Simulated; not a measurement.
Problem. These are the eigenvalues of the occupied orbitals of an atom or ion with whole-number occupations (eV). Method: Dirac Kohn-Sham, PBE, spin-unpolarised, spherical densities, point nucleus; computed with a radial shooting solver on a logarithmic mesh with Libxc functionals.

1s1/2: -156631.5
2s1/2: -35635.93
2p1/2: -34712.86
2p3/2: -28146.62
3s1/2: -13469.79
3p1/2: -13097.78
3p3/2: -11399.39
3d3/2: -10913.54
3d5/2: -10578.37

Which element is it, and in what charge state? The configuration may be excited. Open shells, if any, are shared by 2j + 1.

Solution. Z = 102, nobelium, charge +79: No79+ in [Ar] 3d5. The list shows which subshells hold electrons but not how many an open one holds; the 1s level, -5756.1 hartree, gives Z - s = 107.3 by -(Z - s)^2/2, which with screening and relativity narrows Z to a few neighbours, and the depths of the outer levels then fix element, charge and occupations together.

The calculation behind this took 0.08 s (wall time) on one thread (processor not recorded).
